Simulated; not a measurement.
Reactions of CH6AsNO, SMILES `CN[AsH]O`.

Calculated with an electronic-structure code (gas phase, PBE0-D4/def2-TZVP geometries, no zero-point term in ΔE). CCSD(T)/CBS is the MP2 limit (def2-TZVPP, def2-QZVPP) plus CCSD(T) − MP2 in def2-TZVPP, frozen cores. This one scheme is used for every species. Functionals use def2-TZVPP. B3LYP here is the variant with VWN-RPA as its local correlation; programs differ in this. For As outer-core shells are correlated without core-valence functions, which leaves a few kJ/mol of doubt a bond. Scalar relativity is left out up to krypton. One conformer a species, not always the lowest.

```tsv
reaction	CCSD/CBS(def2) (kcal/mol)	B2PLYP (kcal/mol)	PBE0-D4 (kcal/mol)	B3LYP-D4 (kcal/mol)	CCSD(T)/CBS(def2) (kcal/mol)
`CN[AsH]O` + `[SiH3]P` → `O[AsH][SiH3]` + `CNP`	7.5	7.6	7.4	6.9	8.2
`CN[AsH]O` + `CC(N)=O` → `N[AsH]O` + `CNC(C)=O`	-2.4	-2.7	-2.8	-2.5	-2.4
`CN[AsH]O` + `CCC(=O)CC(C)=O` → `CCC(=O)CC(=O)CC` + `N[AsH]O`	-8.4	-7.9	-8.2	-7.5	-8.3
`CN[AsH]O` + `[SiH3]SCS` → `CSCS[SiH3]` + `N[AsH]O`	-8.2	-8.0	-9.0	-8.3	-8.6
```

Largest T1 diagnostic: 0.014, for `CC(N)=O`.

Wall-clock times of runs on species here: PBE0-D4/def2-TZVP vibrational analysis (7 runs), 54 s to 3.5 min each. They ran on 2 to 4 threads of Arm Neoverse V1 or Intel Xeon Platinum 8488C (where recorded). Some shared hosts; development build.
